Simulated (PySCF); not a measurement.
C₃H₂ClN₃.
Atom-mapped SMILES: `[Cl:1][c:2]1[n:3][cH:4][cH:5][n:6][n:7]1` (hydrogens: H8 on C4; H9 on C5)

Cartesian coordinates in Å at the GFN2-xTB level; atoms count from 1:
```
atom  x, y, z in Å
Cl1    2.9532   -0.6940    0.1805
C2     1.3344   -0.1978    0.0665
N3     0.4063   -1.1479    0.1383
C4    -0.8401   -0.7304    0.0480
C5    -1.1096    0.6311   -0.1119
N6    -0.1196    1.5036   -0.1743
N7     1.1087    1.0960   -0.0854
H8    -1.6118   -1.4862    0.1040
H9    -2.1078    1.0317   -0.1910
```

Computed at PBE0/pcSseg-1 (PySCF, non-relativistic), with Q(35Cl) = −0.0817 b, Q(14N) = 0.02044 b: Cl1, 35Cl (I = 3/2): χzz = -75.63 MHz, η = 0.218; N3, 14N (I = 1): χzz = -5.502 MHz, η = 0.379; N6, 14N (I = 1): χzz = -6.733 MHz, η = 0.293; N7, 14N (I = 1): χzz = -6.010 MHz, η = 0.056.

Where would the pure quadrupole (NQR) lines of 35Cl at Cl1 fall for the rigid, isolated species?

From ν = (|χ|/2)√(1 + η²/3): ν = 38.12 MHz (aryl chlorine). For 37Cl the ratio of quadrupole moments, 0.7881, gives 30.04 MHz.

Where would the pure quadrupole (NQR) lines of 14N at N3 fall for the rigid, isolated species?

From ν± = (3/4)|χ|(1 ± η/3) and ν0 = |χ|η/2: ν+ 4.647 MHz, ν− 3.606 MHz, ν0 1.041 MHz (pyridine-type nitrogen).

Find the zero-field quadrupole resonance frequencies of 14N at N6.

From ν± = (3/4)|χ|(1 ± η/3) and ν0 = |χ|η/2: ν+ 5.544 MHz, ν− 4.556 MHz, ν0 0.988 MHz (pyridine-type nitrogen).

Find the zero-field quadrupole resonance frequencies of 14N at N7.

From ν± = (3/4)|χ|(1 ± η/3) and ν0 = |χ|η/2: ν+ 4.591 MHz, ν− 4.424 MHz, ν0 0.167 MHz (pyridine-type nitrogen).

Apply the simplest Townes–Dailey estimate (no s hybridisation, no π bonding), ionic character = 1 − χzz/χ0, where χ0 is the coupling for one missing p electron along the bond: −109.74 MHz for 35Cl.

Cl1 on C2: 1 − (-75.63)/(-109.74) = 0.31. In this model a purely covalent bond gives χ0 and a free halide ion gives zero; s hybridisation or π bonding, where present, is counted here as ionic character.

In a crystal, neighbours and librations shift these lines. GFN2-xTB bond lengths can be off by several hundredths of an ångström, more for odd bonds, and the gradients follow them. With a basis this small, the couplings can be 20 % off.

These values come from a run that also computed NMR shieldings. On an Arm Neoverse N1 with one thread, no GPU, shared host with 64 logical CPUs at a one-minute load of 17, this took 20 s and 0.64 GiB of memory at its peak.
